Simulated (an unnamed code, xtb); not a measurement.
One start, two levels: [TaCl4]+ (intended: SMILES [Cl][Ta+]([Cl])([Cl])[Cl]), every atom displaced at random, sigma 0.30 A.

```xyz
5

Ta     0.0465    -0.4080    -0.2264
Cl     0.3934     0.7778    -2.3070
Cl     0.0335     2.1342     1.2244
Cl    -1.9859    -1.1253     0.8231
Cl     1.5126    -1.3786     0.4859
```
Charge +1, spin multiplicity 1.

With GFN2-xTB in xtb the first stationary point (minimum) lies 73.6 kcal/mol below the start; the intended bonds are there; point group Td.

Q: What does PBE0/def2-TZVP with def2 ECPs, restricted as run in the unnamed code give from the same start?

A: The same connectivity: the first stationary point (minimum) lies 122.4 kcal/mol below the start; the intended bonds are there; point group Td.
Distances (Å): Ta1–Cl2 2.209, Ta1–Cl3 2.209, Ta1–Cl4 2.209, Ta1–Cl5 2.209; angles (°): Cl2–Ta1–Cl3 109.5, Cl2–Ta1–Cl4 109.5, Cl2–Ta1–Cl5 109.5, Cl3–Ta1–Cl4 109.5, Cl3–Ta1–Cl5 109.5, Cl4–Ta1–Cl5 109.5. Spin–orbit coupling is left out, which matters for heavy atoms. Bonds are judged by distance (1.2 times the sum of covalent radii, 1.32 for bridging hydrogen, 1.5 where pieces are held stiffly; atoms across a flat four-ring of two O, N, S or halogen bridges, and doubly bridged s-block atoms, are not joined).
